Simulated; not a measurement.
Reactions of `NC[SiH2]P`.

Isolated molecules relaxed with PBE0-D4/def2-TZVP; ΔE leaves out vibrations. CCSD(T)/CBS is the MP2 limit (def2-TZVPP, def2-QZVPP) plus CCSD(T) − MP2 in def2-TZVPP, frozen cores. This one scheme is used for every species. Double bonds are as drawn, so ΔE can hold a change between cis and trans. DFT in def2-TZVPP. B3LYP here is the variant with VWN-RPA as its local correlation; programs differ in this. For Se outer-core shells are correlated without core-valence functions, which leaves a few kJ/mol of doubt a bond. Scalar relativity is left out up to krypton. Each species was taken in one conformer, which may not be the lowest.

```json
{"reaction": "`NC[SiH2]P` + H₂S → `NC[SiH2]S` + PH₃", "MP2/CBS(def2) (eV)": "-0.43", "B3LYP-D4 (eV)": "-0.40", "B2PLYP (eV)": "-0.44", "PBE0-D4 (eV)": "-0.37"}
{"reaction": "`NC[SiH2]P` + H₂Se → `P[SeH]` + `NC[SiH3]`", "MP2/CBS(def2) (eV)": "0.05", "B3LYP-D4 (eV)": "0.04", "B2PLYP (eV)": "0.02", "PBE0-D4 (eV)": "0.10"}
{"reaction": "`NC[SiH2]P` + `B/C=C(\\C)O` → `C[SiH2]P` + `B/C=C(\\O)CN`", "MP2/CBS(def2) (eV)": "-0.04", "B3LYP-D4 (eV)": "-0.03", "B2PLYP (eV)": "-0.05", "PBE0-D4 (eV)": "-0.03"}
{"reaction": "`NC[SiH2]P` + `N[SiH2]S[SiH3]` → `NC[SiH2]S[SiH3]` + `N[SiH2]P`", "MP2/CBS(def2) (eV)": "0.10", "B3LYP-D4 (eV)": "0.08", "B2PLYP (eV)": "0.10", "PBE0-D4 (eV)": "0.09"}
{"reaction": "`NC[SiH2]P` + `O[SiH2]F` → `F[SiH2]P` + `NC[SiH2]O`", "MP2/CBS(def2) (eV)": "0.23", "B3LYP-D4 (eV)": "0.20", "B2PLYP (eV)": "0.20", "PBE0-D4 (eV)": "0.20"}
{"reaction": "`NC[SiH2]P` + H–F → `NC[SiH2]F` + PH₃", "MP2/CBS(def2) (eV)": "-1.14", "B3LYP-D4 (eV)": "-1.22", "B2PLYP (eV)": "-1.30", "PBE0-D4 (eV)": "-1.03"}
{"reaction": "`NC[SiH2]P` + `COCS` → `COC[SiH2]P` + `NCS`", "MP2/CBS(def2) (eV)": "0.18", "B3LYP-D4 (eV)": "0.18", "B2PLYP (eV)": "0.16", "PBE0-D4 (eV)": "0.19"}
{"reaction": "`NC[SiH2]P` + `N=C(F)F` → `FC(F)=NP` + `NC[SiH3]`", "MP2/CBS(def2) (eV)": "0.50", "B3LYP-D4 (eV)": "0.44", "B2PLYP (eV)": "0.43", "PBE0-D4 (eV)": "0.56"}
{"reaction": "`NC[SiH2]P` + H₂ → `C[SiH2]P` + NH₃", "MP2/CBS(def2) (eV)": "-1.21", "B3LYP-D4 (eV)": "-1.18", "B2PLYP (eV)": "-1.25", "PBE0-D4 (eV)": "-1.19"}
{"reaction": "`NC[SiH2]P` + `[SiH3][SeH]` → `P[SiH2][SeH]` + `NC[SiH3]`", "MP2/CBS(def2) (eV)": "-0.03", "B3LYP-D4 (eV)": "-0.02", "B2PLYP (eV)": "-0.02", "PBE0-D4 (eV)": "-0.02"}
```

(1) Give the CCSD(T)/CBS values in the same order. (An estimate is asked.)

Largest T1 diagnostic: 0.014, for `FC(F)=NP`.

## Answers

(1) The calculation gave: -0.40, 0.07, -0.05, 0.10, 0.21, -1.16, 0.17, 0.52, -1.21, -0.02 eV.

Wall-clock times of runs on species here (2 to 14 atoms): PBE0-D4/def2-TZVPP single point (27 runs), 0.05 to 4.5 s each on 2 to 4 threads, plus one NVIDIA H100 GPU for one of the runs; CCSD(T)/def2-QZVPP single point (7 runs), 0.15 to 29 s each on 2 threads, plus one NVIDIA H100 GPU for one of the runs; PBE0-D4/def2-TZVP relaxation (27 runs), 0.15 to 61 s each on 2 to 4 threads, plus one NVIDIA H100 GPU for one of the runs; PBE0-D4/def2-TZVP vibrational analysis (20 runs), 0.15 s to 3.9 min each on 2 to 4 threads. They ran on various AMD EPYC, Arm Neoverse and Intel Xeon processors (where recorded). Some hosts and some GPUs were shared, so the times are rough. The program was a development build.
